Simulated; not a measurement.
Problem. Coulomb parameter of the 5f shell of the californium ion Cf3+ in the model configuration [Rn] 5f7.5 7s1.5, as a second difference U = [E(n + 0.5) + E(n - 0.5) - 2 E(n)] / (0.5)^2 with all orbitals relaxed. "Bare": the charge of the atom changes with n. "Screened": the 7s shell takes up the change at fixed total charge, which measures U(5f,5f) + U(7s,7s) - 2 U(5f,7s). Calculated with a radial shooting solver on a logarithmic mesh with Libxc functionals: scalar-relativistic Kohn-Sham, BLYP, spin-unpolarised, spherical densities, point nucleus. Estimate both.

Solution. U(bare) = 16.204 eV, U(screened by 7s) = 5.083 eV, against the Slater integral F0(5f,5f) = 23.081 eV with frozen orbitals.

Cost: 5 timed runs behind this took 0.2 to 0.21 s of wall time each (median 0.2 s), on one thread (processor not recorded).
